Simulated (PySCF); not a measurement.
Cl$_{4}$Hf (SMILES [Cl][Hf]([Cl])([Cl])[Cl]), singlet, geometry from GFN2-xTB (such geometries of metal compounds can be far from the true shape) (core potentials on Hf); PySCF with DF-HF/def2-SVP.

Starting point, a job that works:

PySCF was given this input:
```python
from pyscf import gto, scf

mol = gto.M(
    atom='''
Hf   -0.00000000    0.00000000   -0.00000000
Cl    1.78045031   -0.57805925   -1.23717810
Cl    0.66517234    0.48418292    2.08755314
Cl   -0.98826069    1.79908379   -0.90631327
Cl   -1.45736195   -1.70520746    0.05593824
''',
    basis='def2-svp',
    ecp={'Hf': 'def2-svp'},
    verbose=4,
)

mf = scf.RHF(mol)
mf = mf.density_fit(auxbasis='def2-universal-jkfit')
mf.kernel()
```

It converges to -1885.21908 Eh.

Edit:
```diff
 ''',
-    basis='def2-svp',
-    ecp={'Hf': 'def2-svp'},
+    basis='def2-svvp',
+    ecp={'Hf': 'def2-svvp'},
 )
```

### Question
What happens when this is run?

### Answer
The basis name is misspelt as def2-svvp. The program stops before any SCF cycle: `pyscf.lib.exceptions.BasisNotFoundError: def2-svvp`.

Edit:
```diff
-Cl    1.78045031   -0.57805925   -1.23717810
-Cl    0.66517234    0.48418292    2.08755314
-Cl   -0.98826069    1.79908379   -0.90631327
-Cl   -1.45736195   -1.70520746    0.05593824
+Cl    3.36456346   -1.09237367   -2.33792778
+Cl    1.25699355    0.91497311    3.94490371
+Cl   -1.86754204    3.39977564   -1.71268386
+Cl   -2.75401495   -3.22237509    0.10570795
 ''',
```

### Question
What happens when this is run?

### Answer
Coordinates in bohr were typed where the program reads ångström. The run ends without an error, but with the wrong result: -1884.36693 Eh against -1885.21908 Eh for the correct input (534.7 kcal/mol). Signs: nuclear repulsion 234.36 Eh in place of 442.87 Eh.

Edit:
```diff
     ecp={'Hf': 'def2-svp'},
+    charge=1,
 )
```

### Question
What does the program do after this edit?

### Answer
The charge was typed as 1. The program stops before any SCF cycle: `RuntimeError: Electron number 79 and spin 0 are not consistent`.

Edit:
```diff
     basis='def2-svp',
-    ecp={'Hf': 'def2-svp'},
 )
```

### Question
Predict the outcome of the edited job.

### Answer
The core potential that belongs to the basis was left out. The run ends without an error, but with the wrong result: -4072.57073 Eh against -1885.21908 Eh for the correct input (-2187.35 Eh). Signs: nuclear repulsion 1405.08 Eh in place of 442.87 Eh; electrons (alpha, beta) 70, 70 in place of 40, 40.
